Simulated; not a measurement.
Results of a calculation; reference values are marked as such.
Neutral oganesson inside a hard spherical wall (all orbitals vanish at R), configuration held at [Rn] 5f14 6d10 7s2 7p6 and not refilled when levels cross. Level of theory: scalar-relativistic Kohn-Sham, PBE, spin-unpolarised, spherical densities, point nucleus (a radial shooting solver on a logarithmic mesh with Libxc functionals). Eigenvalues in eV, with the zero of energy where the potential of the charges vanishes at infinity; a dash marks a level that is unbound or too diffuse for the functional's potential to be trusted. A positive occupied level is held by the wall or, in an anion where self-interaction has pushed it up, behind a barrier. The pressure on the wall is -dE/dV.

\begin{tabular}{lrrrrrrrrr}
R (bohr) & E (hartree) & kinetic (hartree) & e(6p) & e(6d) & e(7s) & e(7p) & e(7d, empty) & e(6f, empty) & pressure (GPa) \\ \hline
free & -54493.0261 & 79189.868 & -111.73 & -35.951 & -28.626 & -7.089 & - & - & 0 \\
20 & -54493.0261 & 79189.874 & -111.73 & -35.951 & -28.626 & -7.089 & - & - & < 0.0001 \\
15 & -54493.0261 & 79189.873 & -111.73 & -35.951 & -28.626 & -7.089 & 0.997 & 2.468 & < 0.0001 \\
10 & -54493.0259 & 79189.872 & -111.72 & -35.939 & -28.615 & -7.080 & 1.714 & 4.581 & 0.00490 \\
8 & -54493.0235 & 79189.894 & -111.60 & -35.823 & -28.506 & -6.984 & 2.662 & 6.356 & 0.131 \\
7 & -54493.0157 & 79189.966 & -111.33 & -35.560 & -28.263 & -6.765 & 3.663 & 7.650 & 0.697 \\
3.5 & -54491.3074 & 79198.485 & -98.343 & -23.447 & -17.327 & 7.660 & 32.346 & 26.307 & 543 \\
3 & -54488.9177 & 79209.477 & -89.120 & -15.056 & -8.678 & 21.308 & 55.006 & 38.201 & 1960 \\
1.5 & -54363.5354 & 79662.033 & 63.998 & 166.86 & 276.47 & 418.95 & 545.69 & 285.02 & 398000 \\
\end{tabular}

Run times: 9 timed runs behind this took 0.26 to 0.29 s of wall time each (median 0.28 s), on one thread (processor not recorded).
